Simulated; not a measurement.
Total energies of OsCO octafluoroporphyrin (C₂₁H₄F₈N₄OOs) from the program at r2SCAN-D4/def2-TZVP, gas phase (1 Eh = 27.2114 eV = 2625.5 kJ/mol). The reference geometry is relaxed at r2SCAN-D4/def2-SVP.

```tsv
state	geometry	energy (Eh)
charge 0 singlet	reference	-1986.34939
charge 1 doublet	reference	-1986.07515
charge -1 doublet	reference	-1986.42227
charge 0 triplet	relaxed at r2SCAN-D4/def2-SVP	-1986.28536
```

In the def2 sets Os takes a core potential; there is no spin–orbit coupling. Single mean-field runs in def2-TZVP are fitted with def2-universal-jkfit.

Task: Work out the vertical ionisation energy to the doublet.

Result: E(charge 1 doublet) − E(charge 0 singlet) = -1986.07515 − (-1986.34939) = 0.27424 Eh = 7.46 eV. For comparison, −ε of the highest occupied level is 5.65 eV at this level, 1.81 eV less.

Task: Work out the vertical electron affinity, to the doublet.

Result: E(charge 0 singlet) − E(charge -1 doublet) = -1986.34939 − (-1986.42227) = 0.07288 Eh = 1.98 eV. The basis lacks diffuse functions, which makes affinities too small.

Task: Give the fundamental gap IE − EA, the Mulliken electronegativity (IE + EA)/2 and the hardness (IE − EA)/2.

Result: From the values in Eh: IE − EA = 0.27424 − 0.07288 = 0.20136 Eh = 5.48 eV; (IE + EA)/2 = 4.72 eV; (IE − EA)/2 = 2.74 eV. The HOMO–LUMO gap of the same run is 2.04 eV, 3.44 eV smaller than the fundamental gap.

Task: Which of the charge 0 states is lowest, and how far above it are the others?

Result: The singlet. triplet: -1986.28536 − (-1986.34939) = 0.06403 Eh = 168.1 kJ/mol. A quintet, which d6 allows, wasn't run and may lie lower.

The restricted singlet is unstable towards broken spin symmetry in Hartree–Fock (as tested in another run); at r2SCAN-D4/def2-TZVP this wasn't settled. At r2SCAN-D4/def2-TZVP the gap within one spin of the charge 1 doublet nearly closes, so an electron or hole may be smeared out by delocalisation error.

Time and hardware: 4 timed runs behind this (r2SCAN-D4/def2-TZVP single point; inputs of 39 atoms) took 9.5 to 29 s of wall time each, on one NVIDIA H100 GPU, with 4 threads of AMD EPYC 7R13. Launch command: `dft run in.yaml --threads 4 --pin off --events-out ev --progress --plain --max-ram 46080MiB --backend cuda --devices 0, --max-vram 37GiB`. The hosts and some GPUs were shared, and the program was a development build.
